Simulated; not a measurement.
Reactions of `BN(C)C=C`.

Computed with an electronic-structure code on PBE0-D4/def2-TZVP structures; ΔE is electronic, products minus reactants. CBS: MP2 limit from def2 TZ/QZ plus the TZ coupled-cluster correction, frozen cores. For Ge outer-core shells are correlated without core-valence functions, which leaves a few kJ/mol of doubt a bond. Scalar relativity is left out up to krypton. One conformer a species, not always the lowest.

```tsv
reaction	CCSD(T)/CBS(def2) (kcal/mol)
`BN(C)C=C` + `C=N[SiH2]Cl` → `BN=C` + `C=CN(C)[SiH2]Cl`	?
`BN(C)C=C` + `C[SiH2]O[SiH2]Cl` → `BO[SiH2]C` + `C=CN(C)[SiH2]Cl`	?
`BN(C)C=C` + `CC=N` → `C=CC(C)=N` + `BNC`	?
`BN(C)C=C` → `BNCC=C`	-0.8
`BN(C)C=C` + `CO[SiH](F)[SiH3]` → `B[SiH](F)OC` + `C=CN(C)[SiH3]`	30.5
`BN(C)C=C` + `OCS[SiH3]` → `BSCO` + `C=CN(C)[SiH3]`	13.0
`BN(C)C=C` → `C/C=C\BN`	-19.6
`BN(C)C=C` + `N[SiH](F)S` → `CS[SiH](N)F` + `BNC=C`	-1.7
`BN(C)C=C` → `CN1CBC1`	43.1
`BN(C)C=C` + `[CH3][GeH3]` → `B[CH2][GeH3]` + `C=CNC`	33.5
```

Task: Fill in the missing values. (Best estimate.)

Result: the program gave: `BN(C)C=C` + `C=N[SiH2]Cl` → `BN=C` + `C=CN(C)[SiH2]Cl`: +5.0 kcal/mol; `BN(C)C=C` + `C[SiH2]O[SiH2]Cl` → `BO[SiH2]C` + `C=CN(C)[SiH2]Cl`: +17.0 kcal/mol; `BN(C)C=C` + `CC=N` → `C=CC(C)=N` + `BNC`: -4.5 kcal/mol.

Largest T1 diagnostic: 0.016, for `BN=C`.

Wall-clock times of runs on species here: PBE0-D4/def2-TZVP vibrational analysis (21 runs), 28 s to 5.6 min each. They ran on 2 to 4 threads of various AMD EPYC, Arm Neoverse and Intel Xeon processors (where recorded), plus one NVIDIA H100 GPU for one of the runs. Some shared hosts and GPUs; development build.
